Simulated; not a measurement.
The berkelium anion Bk- inside a hard spherical wall (all orbitals vanish at R), configuration held at [Rn] 5f10 7s2 and not refilled when levels cross. Calculated with a radial shooting solver on a logarithmic mesh with Libxc functionals: scalar-relativistic Kohn-Sham, PBE, spin-unpolarised, spherical densities, finite nucleus; Fermi nuclear charge, rms radius 5.82 fm (estimated from 0.836 A^(1/3) + 0.57 fm). Eigenvalues in eV, with the zero of energy where the potential of the charges vanishes at infinity; a dash marks a level that is unbound or too diffuse for the functional's potential to be trusted. A positive occupied level is held by the wall or, in an anion where self-interaction has pushed it up, behind a barrier. The pressure on the wall is -dE/dV.

| R (bohr) | E (hartree) | kinetic (hartree) | e(6s) | e(6p) | e(7s) | e(7p, empty) | e(6d, empty) | e(5f) | pressure (GPa) |
|---|---|---|---|---|---|---|---|---|---|
| 15 | -32048.0944 | 38540.663 | -47.114 | -17.065 | 0.537 | - | - | 3.600 | 0.0219 |
| 12 | -32048.0860 | 38540.657 | -46.294 | -16.294 | 0.972 | - | - | 4.412 | 0.0695 |
| 10 | -32048.0722 | 38540.699 | -45.500 | -15.529 | 1.492 | 3.817 | 4.697 | 5.195 | 0.255 |
| 7 | -32047.9798 | 38541.025 | -43.000 | -13.132 | 3.747 | 7.652 | 7.480 | 7.658 | 3.41 |
| 6 | -32047.8720 | 38541.396 | -41.342 | -11.587 | 5.765 | 11.030 | 9.433 | 9.311 | 10.2 |
| 3.5 | -32045.7566 | 38549.650 | -28.414 | 0.449 | 31.968 | 50.223 | 26.917 | 23.168 | 586 |
| 2.5 | -32037.0275 | 38582.537 | -3.422 | 28.787 | 105.52 | 143.47 | 67.823 | 51.724 | 7560 |
| 2 | -32017.9993 | 38648.619 | 35.312 | 77.887 | 227.30 | 286.55 | 135.57 | 90.806 | 38700 |

Timing: 8 timed runs behind this took 0.2 to 0.58 s of wall time each (median 0.25 s), on one thread of Arm Neoverse N1. The hosts were shared with other jobs, which can slow a run.
